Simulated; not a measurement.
A set of 12 reactions (hydrogenolysis), with CCSD(T)/CBS values in kJ/mol:

```json
{"reaction": "`PP` + H₂ → PH₃ + PH₃", "ΔE": "-18.8"}
{"reaction": "`CC(N)(O)S` + H₂ → `CC(O)S` + NH₃", "ΔE": "-52.2"}
{"reaction": "`C=CS[Si](Cl)(Cl)Cl` + H₂ → `Cl[SiH](Cl)Cl` + `C=CS`", "ΔE": "35.9"}
{"reaction": "`[NH2][Mg][OH]` + H₂ → `[NH2][MgH]` + H₂O", "ΔE": "100.0"}
{"reaction": "`OC(=S)[SeH]` + H₂ → `OC=S` + H₂Se", "ΔE": "-25.8"}
{"reaction": "`C[SiH](O)P` + H₂ → `C[SiH2]O` + PH₃", "ΔE": "4.5"}
{"reaction": "`[F][Mg][Cl]` + H₂ → `[MgH][Cl]` + H–F", "ΔE": "154.3"}
{"reaction": "`O[SiH2][NH][GeH2][OH]` + H₂ → `O[SiH3]` + `[NH2][GeH2][OH]`", "ΔE": "72.0"}
{"reaction": "`[NH2][AlH][OH]` + H₂ → `[NH2][AlH2]` + H₂O", "ΔE": "118.3"}
{"reaction": "`FC[S][AlH2]` + H₂ → `[AlH3]` + `FCS`", "ΔE": "109.2"}
{"reaction": "`CB[NH][AlH2]` + H₂ → `[AlH3]` + `CBN`", "ΔE": "63.4"}
{"reaction": "`C[O][In]([F])[Cl]` + H₂ → `[F][InH][Cl]` + CH₃OH", "ΔE": "-10.3"}
```

Gas-phase electronic energies from the program, PBE0-D4/def2-TZVP geometries. CCSD(T)/CBS is the MP2 limit (def2-TZVPP, def2-QZVPP) plus CCSD(T) − MP2 in def2-TZVPP, frozen cores. Small cases extrapolate CCSD(T) itself. Functionals use def2-TZVPP. B3LYP here is the variant with VWN-RPA as its local correlation; programs differ in this. def2 core potentials past Kr. For Ge, In, Mg, Se outer-core shells are correlated without core-valence functions, which leaves a few kJ/mol of doubt a bond. Scalar relativity is left out up to krypton. Each species was taken in one conformer, which may not be the lowest. Close contacts that the SMILES don't draw, and that count in the energies: Al···F 2.00 Å in `FC[S][AlH2]`; H···Al 1.95 Å in `CB[NH][AlH2]`.

(1) Give the mean, mean absolute and largest difference (level minus CCSD(T)/CBS, kJ/mol) for: PBE-D4, B3LYP-D4, ωB97X-V, ωB97M-V, B2PLYP, PBE0, B3LYP, HF/def2-TZVPP, MP2/def2-TZVPP, SCS-MP2/def2-TZVPP, CCSD(T)/def2-TZVPP, MP2/def2-QZVPP, SCS-MP2/def2-QZVPP, CCSD/CBS(def2). (Best estimate.)

The largest T1 diagnostic in the set is 0.018, for `OC=S` (customary mark 0.02).

CCSD(T)/CBS is a level of theory with its own doubt, and the functionals carry their triple-zeta basis error, so these figures describe this set and don't rank the functionals.

Results:

(1) The program gave:
| level | mean | mean absolute | largest |
| --- | --- | --- | --- |
| PBE-D4 | 0.5 | 7.0 | 13.0 |
| B3LYP-D4 | -2.5 | 3.4 | -11.1 |
| ωB97X-V | -4.9 | 5.3 | -9.0 |
| ωB97M-V | -3.6 | 4.0 | -12.1 |
| B2PLYP | -5.6 | 5.9 | -13.1 |
| PBE0 | -9.5 | 9.5 | -19.5 |
| B3LYP | -12.3 | 12.3 | -26.0 |
| HF/def2-TZVPP | -27.4 | 27.4 | -44.5 |
| MP2/def2-TZVPP | 4.9 | 4.9 | 12.2 |
| SCS-MP2/def2-TZVPP | -2.0 | 3.1 | -8.1 |
| CCSD(T)/def2-TZVPP | -4.1 | 4.2 | -7.8 |
| MP2/def2-QZVPP | 7.3 | 7.3 | 13.0 |
| SCS-MP2/def2-QZVPP | 0.3 | 3.0 | 6.8 |
| CCSD/CBS(def2) | -5.6 | 5.6 | -9.3 |

Wall times of runs on species here (2 to 12 atoms): PBE-D4/def2-TZVPP single point (33 runs), 0.1 to 6.5 s each on 2 to 4 threads, plus one NVIDIA H100 GPU for 2 of the runs; B3LYP-D4/def2-TZVPP single point (33 runs), 0.1 to 6 s each on 2 to 4 threads, plus one NVIDIA H100 GPU for 2 of the runs; wB97X-V/def2-TZVPP single point (33 runs), 0.15 to 11 s each on 2 to 4 threads, plus one NVIDIA H100 GPU for 2 of the runs; CCSD(T)/def2-TZVPP single point (33 runs), 0.1 s to 6.8 min each on 2 to 4 threads, plus one NVIDIA H100 GPU for 2 of the runs; CCSD(T)/def2-QZVPP single point (18 runs), 0.15 s to 5.6 min each on 2 to 4 threads, plus one NVIDIA H100 GPU for 3 of the runs; PBE0-D4/def2-TZVP vibrational analysis (29 runs), 0.15 s to 2.8 min each on 2 to 4 threads. They ran on various AMD EPYC, Arm Neoverse and Intel Xeon processors (where recorded). Some hosts and some GPUs were shared, so the times are rough. The program was a development build.
